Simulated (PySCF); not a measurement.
Isomers of C8H12, mass 108.094 u with the commonest isotopes. Method used: PBE0-D3(BJ)/def2-SVP geometry optimisation, gas phase (PySCF). One conformer each, none proved a minimum here; rigid rotors.

Problem. Order these by rotational constant B, largest first.
A. `CC1=CC=CC1(C)C` (1,5,5-trimethylcyclopentadiene)
B. `C1=C[C@H]2CC[C@@H]1CC2`
C. `[CH2:1]=[CH:2][C:3](=[CH2:4])[CH:5]1[CH2:6][CH2:7][CH2:8]1` with C1–C2–C3–C4 -177°, C2–C3–C5–C6 69°, C3–C5–C6–C7 145°, C5–C6–C7–C8 -20°, C6–C7–C8–C5 20°, C3–C5–C8–C7 -143°

Solution. B (2525 MHz), A (2347 MHz), C (1560 MHz).

Problem. Order these by rotational constant C, largest first.
A. 1,5,5-trimethylcyclopentadiene (`CC1=CC=CC1(C)C`)
B. `[CH2:1]=[CH:2][C:3](=[CH2:4])[CH:5]1[CH2:6][CH2:7][CH2:8]1` with C1–C2–C3–C4 -177°, C2–C3–C5–C6 69°, C3–C5–C6–C7 145°, C5–C6–C7–C8 -20°, C6–C7–C8–C5 20°, C3–C5–C8–C7 -143°
C. `C1=C[C@H]2CC[C@@H]1CC2`

Solution. C (2479 MHz), A (1634 MHz), B (1156 MHz).

Problem. Order these by rotational constant A, largest first.
A. `C1=C[C@H]2CC[C@@H]1CC2`
B. `[CH2:1]=[CH:2][C:3](=[CH2:4])[CH:5]1[CH2:6][CH2:7][CH2:8]1` with C1–C2–C3–C4 -177°, C2–C3–C5–C6 69°, C3–C5–C6–C7 145°, C5–C6–C7–C8 -20°, C6–C7–C8–C5 20°, C3–C5–C8–C7 -143°
C. `CC1=CC=CC1(C)C` (1,5,5-trimethylcyclopentadiene)

Solution. B (3352 MHz), A (2592 MHz), C (2456 MHz).

| SMILES | point group | Ia (u·Å²) | Ib (u·Å²) | Ic (u·Å²) | κ | μa (D) | μb (D) | μc (D) |
| --- | --- | --- | --- | --- | --- | --- | --- | --- |
| C1=C[C@H]2CC[C@@H]1CC2 | C2v | 194.97 | 200.15 | 203.89 | -0.18 | 0.00 | 0.00 | 0.24 |
| C=CC(=C)C1CCC1 | C1 | 150.76 | 324.03 | 437.32 | -0.63 | 0.26 | 0.13 | 0.03 |
| CC1=CC=CC1(C)C | Cs | 205.80 | 215.32 | 309.20 | 0.74 | 0.68 | 0.04 | 0.00 |

Run times: 3 timed runs behind this (PBE0-D3(BJ)/def2-SVP geometry optimisation; inputs of 20 atoms) took 57 s to 2.8 min of wall time each, on one thread (processor not recorded).
